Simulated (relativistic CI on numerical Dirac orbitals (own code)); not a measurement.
**Line list: Forbidden lines, At⁶⁸⁺**

Method of calculation: Dirac-Coulomb-Breit CI, separate exchange-only KLI orbitals for each configuration, model QED, unscaled Slater integrals (own radial code, finite nucleus).

Configuration list (outside the closed core [Ne]): 3s2 3p5, 3s2 3p4 3d, 3s 3p6, 3s 3p5 3d, 3s 3p4 3d2, 3p6 3d, 3s2 3p3 3d 4p, 3s2 3p4 4s, 3s 3p4 3d 4s, 3p6 4s, 3s2 3p4 4p, 3p6 4p, 3s2 3p3 3d2, 3s2 3p2 3d3, 3s 3p3 3d3, 3s2 3p2 3d2 4s, 3s2 3p2 3d2 4p. Double excitations out of closed p, d and f shells are left out; levels of such configurations are missing from the list, as are those of other unlisted configurations, and high levels can miss mixing partners.

| λ vac (Å) | Lower | Upper | Type | A (s⁻¹) | E lower (Ry) | E upper (Ry) |
| --- | --- | --- | --- | --- | --- | --- |
| 17.473 | 3s2 3p4 3d 2F_7/2 [7] | 3s2 3p4 3d 2F_7/2 [63] | M1 | 2.90e+08 | 31.957 | 84.109 |
| 17.527 | 3s2 3p4 3d 4F_9/2 [8] | 3s2 3p4 3d 2F_7/2 [63] | M1 | 9.91e+08 | 32.117 | 84.109 |
| 17.922 | 3s2 3p4 3d 2F_7/2 [7] | 3s2 3p4 3d 2F_5/2 [61] | M1 | 1.84e+09 | 31.957 | 82.803 |
| 17.948 | 3s2 3p4 3d 2F_7/2 [7] | 3s2 3p4 3d 2G_9/2 [60] | M1 | 2.67e+08 | 31.957 | 82.730 |
| 18.005 | 3s2 3p4 3d 4F_9/2 [8] | 3s2 3p4 3d 2G_9/2 [60] | M1 | 1.17e+09 | 32.117 | 82.730 |
| 18.096 | 3s2 3p4 3d 4D_5/2 [3] | 3s2 3p4 3d 2G_7/2 [48] | M1 | 1.98e+08 | 21.354 | 71.713 |
| 18.107 | 3s2 3p5 2P°_3/2 [1] | 3s2 3p5 2P°_1/2 [18] | E2 | 1.59e+08 | 0.000 | 50.327 |
| 18.107 | 3s2 3p5 2P°_3/2 [1] | 3s2 3p5 2P°_1/2 [18] | M1 | 2.86e+09 | 0.000 | 50.327 |
| 18.172 | 3s2 3p4 3d 2F_7/2 [5] | 3s2 3p4 3d 2G_7/2 [48] | E2 | 6.64e+07 | 21.566 | 71.713 |
| 18.172 | 3s2 3p4 3d 2F_7/2 [5] | 3s2 3p4 3d 2G_7/2 [48] | M1 | 1.21e+09 | 21.566 | 71.713 |
| 18.357 | 3s2 3p4 3d 4D_5/2 [3] | 3s2 3p4 3d 4F_3/2 [45] | M1 | 1.96e+09 | 21.354 | 70.995 |
| 18.357 | 3s2 3p4 3d 2F_7/2 [7] | 3s2 3p4 3d 4D_7/2 [58] | M1 | 8.60e+08 | 31.957 | 81.597 |
| 18.378 | 3s2 3p4 3d 2P_1/2 [9] | 3s2 3p4 3d 2P_3/2 [59] | M1 | 1.25e+09 | 32.864 | 82.449 |
| 18.411 | 3s2 3p3 3d2 2H°_11/2 [25] | 3s2 3p3 3d2 2I°_13/2 [117] | E2 | 5.91e+07 | 55.372 | 104.867 |
| 18.411 | 3s2 3p3 3d2 2H°_11/2 [25] | 3s2 3p3 3d2 2I°_13/2 [117] | M1 | 4.50e+08 | 55.372 | 104.867 |
| 18.417 | 3s2 3p4 3d 4F_9/2 [8] | 3s2 3p4 3d 4D_7/2 [58] | M1 | 1.15e+09 | 32.117 | 81.597 |
| 18.446 | 3s2 3p4 3d 2D_5/2 [10] | 3s2 3p4 3d 2F_7/2 [63] | M1 | 2.97e+08 | 34.708 | 84.109 |
| 18.659 | 3s2 3p3 3d2 4G°_11/2 [34] | 3s2 3p3 3d2 4H°_13/2 [164] | M1 | 4.55e+08 | 66.093 | 114.931 |
| 18.718 | 3s2 3p4 3d 2D_5/2 [10] | 3s2 3p4 3d 2D_5/2 [62] | M1 | 6.99e+08 | 34.708 | 83.393 |
| 18.810 | 3s2 3p4 3d 2D_5/2 [12] | 3s2 3p4 3d 2F_7/2 [63] | M1 | 8.99e+07 | 35.664 | 84.109 |
| 18.947 | 3s2 3p4 3d 2D_5/2 [10] | 3s2 3p4 3d 2F_5/2 [61] | M1 | 9.96e+08 | 34.708 | 82.803 |
| 18.949 | 3s2 3p4 3d 2P_3/2 [11] | 3s2 3p4 3d 2D_5/2 [62] | M1 | 8.32e+08 | 35.302 | 83.393 |
| 18.970 | 3s2 3p3 3d2 2H°_11/2 [25] | 3s2 3p3 3d2 4H°_11/2 [108] | M1 | 4.26e+08 | 55.372 | 103.410 |
| 19.088 | 3s2 3p4 3d 2D_5/2 [10] | 3s2 3p4 3d 2P_3/2 [59] | M1 | 3.52e+08 | 34.708 | 82.449 |
| 19.093 | 3s2 3p4 3d 2D_5/2 [12] | 3s2 3p4 3d 2D_5/2 [62] | M1 | 2.53e+08 | 35.664 | 83.393 |
| 19.122 | 3s2 3p4 3d 2D_3/2 [6] | 3s2 3p4 3d 4F_3/2 [45] | M1 | 7.75e+08 | 23.340 | 70.995 |
| 19.329 | 3s2 3p4 3d 2P_3/2 [11] | 3s2 3p4 3d 2P_3/2 [59] | M1 | 6.22e+08 | 35.302 | 82.449 |
| 19.434 | 3s2 3p4 3d 2D_5/2 [10] | 3s2 3p4 3d 4D_7/2 [58] | M1 | 2.38e+08 | 34.708 | 81.597 |
| 19.839 | 3s2 3p4 3d 2D_5/2 [12] | 3s2 3p4 3d 4D_7/2 [58] | M1 | 7.64e+08 | 35.664 | 81.597 |
| 19.846 | 3s2 3p3 3d2 2G°_9/2 [30] | 3s2 3p3 3d2 4H°_11/2 [108] | M1 | 3.64e+08 | 57.492 | 103.410 |

Terms are leading LS components. Brackets give the number of a level in order of energy, since labels repeat. The list gives strong lines, with weight on those to low levels, among the lowest 200 of 2504 levels, so that lines to higher ones, which can be the strongest, are missing. Levels whose partners in the same complex of configurations lie outside the list can be far off, and so can their lines. Rates are taken at the computed energies, electric ones in the length gauge.

At this charge energies of transitions that change n are usually good to better than 1 %, and those within a shell (Δn = 0) to a few per cent.

LS names give the leading component of a level, which can be under half, so a name can repeat, a term be missing and a line seem to break the LS rules.

The calculation behind this took 2.3 s on one thread of Arm Neoverse N1. The host was shared, so the time is rough.
